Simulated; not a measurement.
Input: A basis named .json is the Basis Set Exchange file of that set.

Input:
```yaml
crystal:
  periodic: [false, false, false]
  atoms:
    - {symbol: Mo, position_ang: [0.25311714, 0.05364568, 0.34276854]}
    - {symbol: O, position_ang: [1.52642633, -0.74755070, -0.34803102]}
    - {symbol: O, position_ang: [-0.54175153, -1.09331703, 1.23332807]}
    - {symbol: Cl, position_ang: [-1.08872461, 0.73375431, -1.26345029]}
basis:
  gaussian:
    orbitals: def2-QZVPP.json
    fitting: {mean_field: def2-universal-jkfit, correlation: def2-QZVPP-RIFIT.json}
total_charge: 1
magnetization: {spin_polarized: false}
correlation: {method: mp2, electrons: outside_noble_gas}
```

Problem. Predict the final energy.

Solution. -677.62567 Eh (RI-MP2/def2-QZVPP). The basis has 265 functions.
